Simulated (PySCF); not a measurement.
Screening by computed properties: pick the candidate that meets the target.

Each SMILES stands for a single optimised conformer of the isolated species, non-relativistic unless stated; the electronic structure was computed with PySCF and density fitting.

The conformers computed, where there is a choice (atom-mapped SMILES and torsion angles):
- `[CH3:1][O:2]/[C:3]([CH3:4])=[C:5](\[O:6][CH3:7])[C:8](=[O:9])[Cl:10]`: C1–O2–C3–C4 5°, C3–C5–O6–C7 -87°, C3–C5–C8–O9 0°
- `[CH2:1]=[CH:2][Si@H:3]([SiH3:4])[O:5][SiH2:6][O:7][SiH3:8]`: C1–C2–Si3–Si4 -40°, C2–Si3–O5–Si6 -176°, Si3–O5–Si6–O7 -5°, O5–Si6–O7–Si8 13°
- `[CH3:1][c:2]1[n:3][n:4][cH:5][cH:6][c:7]1[C:8]([F:9])([F:10])[F:11]`: C6–C7–C8–F9 120°
- `[CH3:1][S:2][SiH2:3][OH:4]`: C1–S2–Si3–O4 180°, H–O4–Si3–S2 0°
- `[F:1][CH:2]([F:3])[C@@H:4]1[CH2:5][C@@H:6]1[SiH2:7][SiH3:8]`: F1–C2–C4–C5 -106°, C5–C6–Si7–Si8 -160°

The conformers of `C[S@@](=O)[C@H]1[C@@H]2CCCC[C@@H]21` and `FC(F)[C@@H]1CC[SiH2][SiH2]1` aren't listed.

(1) Wanted: smallest rotational constant above 1 GHz (GFN2-xTB) and dipole moment below 4 D (PBE0/pcSseg-1), at GFN2-xTB geometries. Which candidate meets both?
A. `C=C[Si@H]([SiH3])O[SiH2]O[SiH3]`
B. `Cc1nnccc1C(F)(F)F`
C. `CS[SiH2]O`
D. `CO/C(C)=C(\OC)C(=O)Cl`

(2) Wanted: HOMO–LUMO gap between 6 eV and 7.5 eV (PBE0/pcSseg-1) and HOMO energy above -6.7 eV (PBE0/pcSseg-1), at GFN2-xTB geometries. Which candidate meets both?
A. `FC(F)[C@@H]1CC[SiH2][SiH2]1`
B. `Cc1nnccc1C(F)(F)F`
C. `FC(F)[C@@H]1C[C@@H]1[SiH2][SiH3]`
D. `CO/C(C)=C(\OC)C(=O)Cl`
E. `C[S@@](=O)[C@H]1[C@@H]2CCCC[C@@H]21`

Results:

(1) C. Computed values:
```csv
species,smallest rotational constant,dipole moment
C=C[Si@H]([SiH3])O[SiH2]O[SiH3],0.449 GHz,0.66 D
CO/C(C)=C(\OC)C(=O)Cl,0.571 GHz,6.06 D
Cc1nnccc1C(F)(F)F,0.715 GHz,1.99 D
CS[SiH2]O,2.100 GHz,1.10 D
```

(2) E. Computed values:
```csv
species,HOMO–LUMO gap,HOMO energy
Cc1nnccc1C(F)(F)F,4.96 eV,-7.03 eV
CO/C(C)=C(\OC)C(=O)Cl,5.33 eV,-6.90 eV
C[S@@](=O)[C@H]1[C@@H]2CCCC[C@@H]21,7.18 eV,-6.48 eV
FC(F)[C@@H]1CC[SiH2][SiH2]1,7.88 eV,-7.98 eV
FC(F)[C@@H]1C[C@@H]1[SiH2][SiH3],8.34 eV,-8.28 eV
```

Time and hardware: 7 timed runs behind this (PBE0/pcSseg-1 NMR shielding; inputs of 10 to 24 atoms) needed 18 to 94 s of wall time each (median 44 s), on one thread of various AMD EPYC and Arm Neoverse processors (where recorded). Some hosts were shared with other jobs, which can slow a run.
